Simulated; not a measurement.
Starting geometry of a relaxation: [Zn(Me)(OH)]+, multiplicity 4.

```xyz
7

Zn     0.0791    -0.4764     0.6062
C     -0.1279     1.1090    -0.6223
H     -0.8655     1.8008    -0.2507
H     -0.4671     0.7809    -1.5619
H      0.8054     1.6238    -0.7328
O      0.2887    -2.1623     0.8828
H      0.2873    -2.6758     1.6786
```
Charge +1, spin multiplicity 4.

The numbers are results of PBE0/def2-TZVP, unrestricted as run, not measurements.

After 26 energy evaluations the energy has fallen by 62.8 kcal/mol and it ends as a complex of CH3 + HOZn (closest contact Zn1···C2 2.7 Å, total charge +1). Against the intended bonding: No longer counted as bonds: Zn1–C2 (2.02 → 2.66 Å). The end point (C1, close to Cs): minimum.

Final geometry:
```xyz
7

Zn     0.2901     0.0538     1.6417
C     -0.1449     1.0834    -0.7730
H     -0.9987     1.6065    -0.3512
H     -0.3199     0.3073    -1.5070
H      0.8388     1.5414    -0.7207
O      0.1173    -1.8777     0.6025
H      0.2174    -2.7147     1.1076
```

At this level the state lies 66.3 kcal/mol above the end found at multiplicity 2. At the end point <S²> = 3.76. Which piece holds the charge and spin is not read from the run. Bonds are judged by distance (1.2 times the sum of covalent radii, 1.32 for bridging hydrogen, 1.5 where pieces are held stiffly; atoms across a flat four-ring of two O, N, S or halogen bridges, and doubly bridged s-block atoms, are not joined).
